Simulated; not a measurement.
Mulliken charges of CH₄FOSi, SMILES `[CH2][SiH](O)F` radical from r2SCAN/def2-TZVPP (PBE0-D4/def2-TZVP geometry).

```json
{"atom": "C1", "x (Å)": "-1.138", "y (Å)": "0.500", "z (Å)": "0.213", "charge (e)": "-0.341"}
{"atom": "Si2", "x (Å)": "0.368", "y (Å)": "-0.275", "z (Å)": "-0.483", "charge (e)": "0.765"}
{"atom": "O3", "x (Å)": "1.355", "y (Å)": "-0.875", "z (Å)": "0.672", "charge (e)": "-0.408"}
{"atom": "F4", "x (Å)": "1.115", "y (Å)": "0.855", "z (Å)": "-1.332", "charge (e)": "-0.326"}
{"atom": "H5", "x (Å)": "-1.496", "y (Å)": "1.475", "z (Å)": "-0.105", "charge (e)": "0.109"}
{"atom": "H6", "x (Å)": "-1.768", "y (Å)": "-0.003", "z (Å)": "0.940", "charge (e)": "0.104"}
{"atom": "H7", "x (Å)": "0.102", "y (Å)": "-1.410", "z (Å)": "-1.389", "charge (e)": "-0.105"}
{"atom": "H8", "x (Å)": "1.554", "y (Å)": "-0.323", "z (Å)": "1.430", "charge (e)": "0.202"}
```

Problem. By hand: the dipole of these point charges (1 e Å = 4.8032 D).

Solution. Σ q r = (-0.290, -0.059, 0.239) e Å, of length 0.380 e Å = 1.83 D.

Problem. How does the dipole of the full density compare? (Best estimate.)

Solution. The calculation gave: (-0.254, 0.114, 0.359) e Å, 2.18 D; the point charges give 0.84 times that, at 28° from its direction.

Point charges leave out the atoms' own dipoles, such as those of lone pairs, and Mulliken's split depends on the basis, so the two needn't agree.

Wall-clock times of runs on this molecule (8 atoms): PBE0-D4/def2-TZVPP single point, 1.3 s; PBE0-D4/def2-TZVP relaxation, 16 s; PBE0-D4/def2-TZVP vibrational analysis, 34 s. They ran on 4 threads of Intel Xeon Platinum 8581C. The hosts were shared, and the program was a development build.
